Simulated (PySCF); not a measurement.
C3H11AlO, triplet, at a GFN2-xTB geometry (such geometries of metal compounds can be far from the true shape) (a higher spin typed on purpose: for a closed-shell molecule this is an excited state). Base run: PySCF with HF/STO-3G.

PySCF was given this input:
```python
from pyscf import gto, scf

mol = gto.Mole()
mol.atom = '''
    Al    0.05814872   -0.68859355   -0.14483192
    C     1.27096724    0.87804515   -1.06486518
    H     2.33077306    0.74748280   -0.89608547
    H     0.94765779    1.85868433   -0.73040790
    H     1.03254394    0.73804567   -2.11170529
    C     1.49979497   -0.21781381    1.47134474
    H     1.71703495    0.80833994    1.76291565
    H     2.42058536   -0.72152990    1.19138237
    H     1.04116652   -0.75212693    2.30360716
    C    -1.49003158   -0.30049849   -1.49662563
    H    -1.75923201    0.74068993   -1.72039361
    H    -2.41121023   -0.80993780   -1.18749397
    H    -1.20168616   -0.75521844   -2.44918483
    O    -1.19980081    0.40647946    1.19325913
    H    -1.97186072    0.75902959    0.74104843
    H    -0.98768307    0.92802433    1.97393601
'''
mol.basis = 'sto-3g'
mol.spin = 2
mol.verbose = 4
mol.build()

mf = scf.UHF(mol)
mf.kernel()
```

The base run was repeated with changes; each row names its change, and settings that it needs were set with it.

| change | ΔE vs base (mEh) | SCF cycles | <S^2> | outcome |
|---|---|---|---|---|
| base | 0.000 | 14 | 2.056 | converged |
| damp = 0.5; diis_start_cycle = 5 | 0.000 | 16 | 2.056 | converged |
| conv_tol = 1e-4 | 0.024 | 6 | 2.056 | converged |
| init_guess = atom | 0.000 | 14 | 2.056 | converged |
| init_guess = 1e | 0.000 | 17 | 2.056 | converged |
| level_shift = 0.1 (with mf.max_cycle = 100) | 0.000 | 16 | 2.056 | converged |
| DIIS = EDIIS | - | 50 | - | not converged |
| diis_space = 2 | 0.000 | 17 | 2.056 | converged |
| conv_tol = 1e-11 | 0.000 | 16 | 2.056 | converged |
| init_guess = huckel | 0.000 | 27 | 2.056 | converged |
| conv_tol_grad = 1e-7 | 0.000 | 18 | 2.056 | converged |
| diis = off; damp = 0.6 (with mf.diis_start_cycle = 200; with mf.max_cycle = 150) | 0.000 | 83 | 2.056 | converged |
| init_guess = mod_huckel | 0.000 | 15 | 2.056 | converged |

Open shells are given as the SCF converged; they aren't shown to be the lowest states, and a large step between rows can be another state.
